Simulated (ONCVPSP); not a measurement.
Logarithmic derivatives: neptunium, ONCV

neptunium (Np), optimised norm-conserving Vanderbilt (ONCV), made with ONCVPSP 4.0.1 (PBE, fully relativistic). Core [Xe] 4f14 5d10, reference 5f4 6s2 6p6 (charge +3). Waves: 6s: rc 2.10 bohr, ncon 3, nbas 7, qcut 5.6 1/bohr, 2 projectors, debl 1.3 Ha; 6p: rc 1.95 bohr, ncon 5, nbas 8, qcut 4.2 1/bohr, 2 projectors, debl 0.8 Ha; d scattering state at 0.21 Ha: rc 2.20 bohr, ncon 4, nbas 9, qcut 4.5 1/bohr, 2 projectors, debl 3.9 Ha; 5f: rc 1.80 bohr, ncon 4, nbas 8, qcut 8 1/bohr, 3 projectors, debl 0.4 Ha. Local part: polynomial inside 1.40 bohr (lpopt 5, dvloc0 1 Ha). Core correction: polynomial model core, fcfact 0.65.

Open shells are filled in proportion to 2j + 1.

In the s channel the program set the typed energies aside and used -2.668, 0.050 Ha. In the p channel the program set the typed energies aside and used -1.622, 0.250 Ha (j = l + 1/2; the other j can differ). In the d channel the program set the typed energies aside and used 0.050, 3.950 Ha (j = l + 1/2; the other j can differ). In the f channel the program set the typed energies aside and used -0.971, 0.250, 0.650 Ha (j = l + 1/2; the other j can differ).

The phase is arctan(r·R′/R) of the radial function R(r), unwrapped; energies in Ha, scanned from -4 to 5 Ha. A pole is an energy at which the radial function vanishes at the test radius. The pseudo phase is shifted by a multiple of π to meet the all-electron one at the reference energy, and phase errors are pseudo minus all-electron; the curves can meet again beyond the range given. Levels narrower than the energy grid can be missing from the lists of poles.

```csv
channel,radius (bohr),reference energy (Ha),"poles, all-electron","poles, pseudo",unbroken range about the reference energy with phases within 0.05 rad,phase error 1 Ha above the reference energy (rad)
s,2.13,-2.67,"-2.24, 4.16","-2.24, 4.04",below -2.0,+0.001
p3/2,1.97,-1.62,-0.07,"-0.07, 2.61",below 2.1,-0.000
p1/2,1.97,-1.98,-0.96,"-0.96, 4.62",below 2.1,-0.000
d5/2,2.24,0.05,0.86,0.85,the whole range,-0.001
d3/2,2.24,0.05,0.70,0.67,the whole range,-0.004
f7/2,1.83,-0.97,-0.38,-0.38,the whole range,+0.000
f5/2,1.83,-1.01,-0.45,-0.45,the whole range,+0.000
```

Note: ghosts flagged at negative energy: s at -53.9 eV; GHOST(+) flagged for p3/2 at 69.9 eV, p1/2 at 123.8 eV, f7/2 at 200.3 eV, f5/2 at 200.4 eV. A true bound ghost makes a file unfit for plane-wave use.

Phases in the f5/2 channel:

| E (Ha) | all-electron | pseudo |
| --- | --- | --- |
| -3.98 | 1.288 | 1.288 |
| -3.50 | 1.252 | 1.252 |
| -3.02 | 1.200 | 1.200 |
| -2.54 | 1.110 | 1.110 |
| -2.06 | 0.918 | 0.918 |
| -1.58 | 0.259 | 0.259 |
| -1.10 | -1.065 | -1.065 |
| -0.62 | -1.495 | -1.495 |
| -0.14 | -1.672 | -1.672 |
| 0.34 | -1.807 | -1.807 |
| 0.82 | -1.973 | -1.973 |
| 1.30 | -2.278 | -2.278 |
| 1.78 | -2.996 | -2.996 |
| 2.26 | -3.865 | -3.866 |
| 2.74 | -4.253 | -4.254 |
| 3.22 | -4.425 | -4.426 |
| 3.70 | -4.520 | -4.521 |
| 4.18 | -4.581 | -4.584 |
| 4.66 | -4.626 | -4.630 |

The phases are scanned on a grid, which can step over a narrow ghost, so a range of agreement may be shorter than given.

Cost: the ONCVPSP run behind this took 19 s (wall time) on one thread (processor not recorded).
